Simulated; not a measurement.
C$_{2}$H$_{8}$AlN, closed shell: at the start structure of a reaction step.

in.yaml

```yaml
crystal:
  periodic: [false, false, false]
  atoms:
    - {symbol: Al, position_ang: [-0.010106, -0.169281, 0.064149]}
    - {symbol: C, position_ang: [0.523425, 1.258205, 1.286860]}
    - {symbol: N, position_ang: [-0.106703, -1.825586, 0.692477]}
    - {symbol: H, position_ang: [0.095243, -2.096084, 1.641390]}
    - {symbol: C, position_ang: [-0.442568, 0.137784, -1.816323]}
    - {symbol: H, position_ang: [-0.256274, 2.022904, 1.366856]}
    - {symbol: H, position_ang: [1.422302, 1.771114, 0.929157]}
    - {symbol: H, position_ang: [0.731731, 0.893756, 2.296169]}
    - {symbol: H, position_ang: [-0.370218, -2.634338, 0.153206]}
    - {symbol: H, position_ang: [-1.259313, 0.859293, -1.923019]}
    - {symbol: H, position_ang: [-0.740493, -0.776761, -2.335820]}
    - {symbol: H, position_ang: [0.412773, 0.558894, -2.355204]}
basis:
  gaussian: {orbitals: def2-TZVPP}
hamiltonian: {xc: {name: B3LYP}, dispersion: d4}
```

Run by:

```bash
dft run in.yaml --threads 4 --pin off --events-out ev --progress --plain --max-ram 9574MiB
```

Output of the program:

```
Functional definition: B3LYP
  name "B3LYP"
  cite "Stephens, Devlin, Chabalowski & Frisch, J. Phys. Chem. 98, 11623 (1994) doi:10.1021/j100096a001"
  cite "Becke, Phys. Rev. A 38, 3098 (1988) doi:10.1103/PhysRevA.38.3098"
  cite "Lee, Yang & Parr, Phys. Rev. B 37, 785 (1988) doi:10.1103/PhysRevB.37.785"
  cite "Vosko, Wilk & Nusair, Can. J. Phys. 58, 1200 (1980) doi:10.1139/p80-159"
  parameter a0 = 0.2
  parameter ax = 0.72
  parameter ac = 0.81
  exchange = (1 - a0 - ax)*slater_x + ax*b88_x + a0*exact_x
  correlation = (1 - ac)*vwn_rpa_c + ac*lyp_c
1280 factors; their error is unknown
mean field evaluation 1: about -10274.9605 eV, gradient 1.0e2 eV
mean field evaluation 2: about -10251.2178 eV, gradient 1.3e2 eV
mean field evaluation 4: about -10295.5886 eV, gradient 1.0e1 eV
mean field evaluation 8: about -10295.8203 eV, gradient 3.9e-2 eV
mean field evaluation 16: about -10295.8201 eV, gradient 5.3e-5 eV
mean field -10295.82005319 eV, -378.3644081973 hartree, gradient 5.3e-5 eV, S^2 0.000000; 0 other end points of the search recorded, 0 dependent functions left out
reference -10295.82035337 eV, -378.3644192288 hartree; 20, 20 occupied and 227, 227 virtual orbitals, 1280 factors
Total energy: -10296.11920267 eV, -378.3754017380 hartree
```

The run took about 1.6 s on 4 CPU threads of an Intel Xeon Platinum 8488C (shared host).
